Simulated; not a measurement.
Someone proposes this structure and relaxes it. [NbO2Cl2]−, start shape: square pyramidal with the centre at the apex.

```xyz
5

Nb    -0.1077    -0.1077     0.8055
Cl     2.3208    -0.1077    -0.3270
Cl    -0.1077     2.3208    -0.3270
O     -1.9976    -0.1077    -0.0758
O     -0.1077    -1.9976    -0.0758
```
Charge -1, spin multiplicity 1.

Question: Describe the outcome of relaxing it with PBE0-D3(BJ)/def2-TZVPD with def2 ECPs, restricted.

Answer: After 8 energy evaluations the energy has fallen by 130.0 kcal/mol and the intended bonds are there, in a shape that is four-coordinate with largest angles of 170° and 170°, trans Cl/O, Cl/O. The end point (C2v): first-order saddle, 179i cm⁻¹. The lowest imaginary mode moves mainly O4, O5. The symmetry of the start probably held the run here.
Displaced along the imaginary mode, the structure relaxes by a further 62.2 kcal/mol and now the bonds are those of the previous point, in a shape that is tetrahedral (now against before: Cl–Nb 2.39 against 2.55 Å; sorted bond angles differing by up to 60°). The end point (C2v): minimum.

Final geometry:
Distances (Å): Nb1–Cl2 2.391, Nb1–Cl3 2.391, Nb1–O4 1.727, Nb1–O5 1.727; angles (°): Cl2–Nb1–Cl3 110.3, Cl2–Nb1–O4 109.8, Cl2–Nb1–O5 109.8, Cl3–Nb1–O4 109.8, Cl3–Nb1–O5 109.8, O4–Nb1–O5 107.2.

Bonds are judged by distance (1.2 times the sum of covalent radii, 1.32 for bridging hydrogen, 1.5 where pieces are held stiffly; atoms across a flat four-ring of two O, N, S or halogen bridges, and doubly bridged s-block atoms, are not joined).
